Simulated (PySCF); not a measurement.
PySCF input (PW6B95/def2-TZVPD):

```python
from pyscf import gto, scf, dft

mol = gto.M(
    atom='''
    Se    0.02874849   -0.02298349    0.37505081
    F     0.60122254    1.12803781   -0.69220991
    F    -0.70982796   -1.04121128   -0.72464871
    ''',
    basis='def2-tzvpd',
    charge=1,
    spin=1,
    verbose=4,
)

mf = dft.UKS(mol, xc='pw6b95').density_fit(auxbasis='def2-universal-jkfit')
mf.grids.level = 3
mf.conv_tol = 1e-9
mf.max_cycle = 100
mf.max_memory = 1500
mf.kernel()
if not mf.converged:
    mf = mf.newton()
    mf.kernel(mf.make_rdm1())
for _ in range(2):
    mo, _, stable, _ = mf.stability(return_status=True)
    if stable:
        break
    mf.kernel(mf.make_rdm1(mo, mf.mo_occ))
mf.analyze()
```

From its output:

```
  HOMO = -0.603867314628  LUMO = -0.458229582411  gap/eV = 3.96300
cycle= 97 E= -2602.22492828089  delta_E= -3.03e-09  |g|= 0.000817  |ddm|= 2e-05
  alpha nocc = 26  HOMO = -0.603867270063013  LUMO = -0.348254511360005
  beta  nocc = 25  HOMO = -0.736225183345493  LUMO = -0.458229578436764
  HOMO = -0.603867270063  LUMO = -0.458229578437  gap/eV = 3.96300
cycle= 98 E= -2602.22492826165  delta_E= 1.92e-08  |g|= 0.00064  |ddm|= 0.000374
  alpha nocc = 26  HOMO = -0.603867380534105  LUMO = -0.348254525058108
  beta  nocc = 25  HOMO = -0.736225358048185  LUMO = -0.458229755691733
  HOMO = -0.603867380534  LUMO = -0.458229755692  gap/eV = 3.96300
cycle= 99 E= -2602.22492824949  delta_E= 1.22e-08  |g|= 9.77e-05  |ddm|= 0.000397
  alpha nocc = 26  HOMO = -0.603867272570248  LUMO = -0.348254316660334
  beta  nocc = 25  HOMO = -0.736225273244482  LUMO = -0.458229662543189
  HOMO = -0.60386727257  LUMO = -0.458229662543  gap/eV = 3.96300
cycle= 100 E= -2602.22492824854  delta_E= 9.43e-10  |g|= 0.000101  |ddm|= 4.82e-05
SCF not converged.
SCF energy = -2602.22492824854 after 100 cycles  <S^2> = 0.75288843  2S+1 = 2.0028863
uhf_internal: lowest eigs of H = [0.29215789 0.3417623  0.38140478]
<class 'pyscf.df.df_jk.DFUKS'> wavefunction is stable in the internal stability analysis
**** SCF Summaries ****
Total Energy =                       -2602.224928248543165
Nuclear Repulsion Energy =             210.740963601513329
One-electron Energy =                -4023.743871323662916
```

The run did not converge; its last values are not results.
